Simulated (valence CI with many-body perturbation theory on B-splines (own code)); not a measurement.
**Ra VIII: what the settings do**

Computed by configuration interaction combined with many-body perturbation theory (CI+MBPT): three valence electrons over a frozen Dirac-Fock core [Xe] 4f14 5d10, a basis of 6 s, 6 p, 5 d, 3 f, 1 g functions for each j, with the one-electron correlation potential Σ1 (screened to all orders), the two-electron term Σ2, the three-electron term Σ3, Breit, model QED; selected single and double excitations, second order for the rest, scaled by the run's own slope (own B-spline code, finite nucleus).

No measured levels were compared; by estimate levels hold to about 250 cm⁻¹ or 0.2 % of their energy and the worst to 1 %, as in measured heavy ions of charge 2 to 7; those with d or f electrons hold less well.

The reference run has the lowest level (6s^2 6p1/2) J=1/2 and an ionisation energy of 97.3425 eV. Its largest variational space holds 3491 state functions.

Levels are named by their leading jj configuration (3d3/2^4 stands for four electrons in 3d with j = 3/2), which in mixed levels can hold well under half, so a name can repeat and another be missing. Letters in brackets count levels of one name in rising energy.

```
                     Level  Reference (cm⁻¹)  Shift (cm⁻¹)
        (6s^2 6p3/2) J=3/2             64503           -71
        (6s 6p1/2^2) J=1/2            128519          -215
(6s 6p1/2 6p3/2) J=3/2 [a]            175810          -579
    (6s 6p1/2 6p3/2) J=5/2            187900          -275
        (5f5/2 6s^2) J=5/2            196660          +669
        (5f7/2 6s^2) J=7/2            199840          +635
(6s 6p1/2 6p3/2) J=3/2 [b]            203948           +75
    (6s 6p1/2 6p3/2) J=1/2            210996          +379
        (6s 6p3/2^2) J=5/2            245073          -364
        (6s^2 6d3/2) J=3/2            254187           +97
        (6s^2 6d5/2) J=5/2            269511          +152
        (6s 6p3/2^2) J=1/2            277948          +642
```

The ionisation energy moves by -0.0566 eV.

**Question.** Which of these changes was made?
A. size limit of the variational space 10000 → 1500
B. scale of Σ1 1 → 0; box radius (bohr) 13.131 → 9.47
C. natural orbitals for correlation on → off

**Answer.** C. natural orbitals for correlation on → off.

Timing: 4 timed runs behind this took 49 to 52 s of wall time each, on one thread of Intel Xeon 6975P-C (Granite Rapids). The hosts were shared with other jobs, which can slow a run.
